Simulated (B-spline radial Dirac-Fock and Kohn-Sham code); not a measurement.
Pt⁷⁺: photoemission with 485 eV photons

System: Pt⁷⁺, configuration [Xe] 4f14 5d3.

The computed values come from a radial finite-basis atomic code: a relativistic central-field model (Hartree-Slater potential of the initial state, Latter tail, multipole expansion of the photon field, Dirac-Fock thresholds). The asymmetry parameter β is from the dipole term alone. Kinetic energies are from the vacuum level. Open shells are spread statistically over j, without multiplet splitting.

```csv
subshell,electrons,binding (eV),kinetic (eV),σ (kb),β
4d3/2,4,454.1,30.88,194,-0.76
4d5/2,6,437.2,47.77,340,-0.64
4f5/2,6,192.3,292.7,1440,0.58
4f7/2,8,189.0,296.0,?,?
5s,2,220.9,264.1,32.8,1.77
5p1/2,2,179.4,305.6,23.0,0.76
5p3/2,4,162.8,322.2,77.2,0.86
5d3/2,1.2,108.2,376.8,16.8,0.36
5d5/2,1.8,106.1,378.9,26.7,0.63
```

Question: What are σ and β for 4f7/2?

Answer: σ = 1880 kb, the largest of all subshells and 47 % of the total, and β = 0.60.
